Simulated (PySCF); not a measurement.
Ga(H)2(iPr) (C₃H₉Ga), SMILES C[CH](C)[GaH2].

Geometry optimised at B3LYP-D3(BJ)/def2-SVP. The structure was generated by enumeration; whether it is a known compound was not checked.

Two levels are set side by side: TDA-PBE/def2-SVPD (PySCF) and TDA-CAM-B3LYP/def2-SVPD (PySCF). Vertical, same geometry. The lowest singlet is HOMO→LUMO 100 % with PBE and HOMO→LUMO 98 % with the other functional; states are paired by order. Differences are taken from unrounded values.

```csv
quantity,TDA-CAM-B3LYP,TDA-PBE,TDA-PBE minus TDA-CAM-B3LYP
lowest singlet excitation (eV),4.42,3.88,-0.54
lowest triplet excitation (TDA) (eV),4.07,3.56,-0.51
first bright state (f over 0.05) (eV),7.49,6.64,-0.85
its oscillator strength,0.31,0.22,-0.09
```

Functionals without exact exchange tend to place singlet excitations lower, as here. Differences between two approximate levels are no errors against the true value.

Rough cost on one machine, each run with all the roots and properties that it gave: TDA-CAM-B3LYP against TDA-PBE about 4 times.
